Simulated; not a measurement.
def2 core potentials replace the inner electrons of Sn.

Species: football cage [(HSn)11(benzylSn)O14(OH)6]2+, five-coordinate site (charge 2, multiplicity 1).

### Question
Give a relaxed geometry from PBE-D3(BJ)/def2-SVP.

### Answer
Several could match; the one computed here: the end point of this relaxation, one of several conformers.
Cartesian coordinates (Å) in one orientation:
```xyz
63

Sn     2.132    -0.013     0.808
Sn     0.521     2.870     0.785
Sn    -2.647     2.920    -0.096
Sn    -4.424     0.188     0.345
Sn    -2.850    -2.701     0.359
Sn     0.318    -2.737     1.241
O      1.292     1.463     2.127
O     -1.375     3.090     1.616
O     -3.694     1.825     1.408
O     -3.808    -1.305     1.662
O     -1.584    -2.684     2.084
O      1.196    -1.192     2.343
Sn     0.413     0.285     3.697
Sn    -2.458     2.056     3.156
Sn    -2.581    -1.340     3.431
O     -1.430     0.265     2.625
O     -0.694     2.001     4.397
O     -3.516     0.464     4.151
O     -0.810    -1.212     4.657
O      1.466     1.484    -0.504
O     -0.747     2.864    -0.937
O     -3.510     1.364    -1.183
O     -3.605    -1.280    -0.966
O     -0.955    -2.917    -0.465
O      1.355    -1.650    -0.250
Sn     0.267     1.506    -2.281
Sn    -2.727    -0.110    -2.550
Sn     0.144    -1.873    -2.006
O     -0.902    -0.088    -1.468
O     -1.503     1.383    -3.511
O     -1.637    -1.845    -3.226
O      1.180    -0.291    -3.035
H      1.395     4.333     0.923
H     -3.425     4.399    -0.455
H     -6.131     0.244     0.263
H     -3.735    -4.158     0.238
H      1.086    -4.218     1.620
H      1.684     0.333     4.852
H     -3.248     3.381     3.910
H     -3.460    -2.465     4.385
H     -0.409     2.665     5.054
H     -4.322     0.537     4.698
H     -0.571    -1.780     5.414
H      1.134     2.650    -3.224
H     -4.004    -0.154    -3.696
H      0.923    -3.210    -2.751
H     -1.723     1.931    -4.288
H     -1.829    -2.404    -4.003
H      2.135    -0.345    -3.277
C      4.277    -0.121     0.386
C      4.360    -0.247    -1.102
C      4.321    -1.518    -1.719
C      4.323    -1.635    -3.117
C      4.356    -0.481    -3.922
C      4.403     0.789    -3.318
C      4.402     0.905    -1.920
H      4.658    -0.998     0.941
H      4.719     0.809     0.791
H      4.290    -2.425    -1.096
H      4.309    -2.632    -3.583
H      4.370    -0.573    -5.019
H      4.452     1.694    -3.942
H      4.433     1.902    -1.455
```
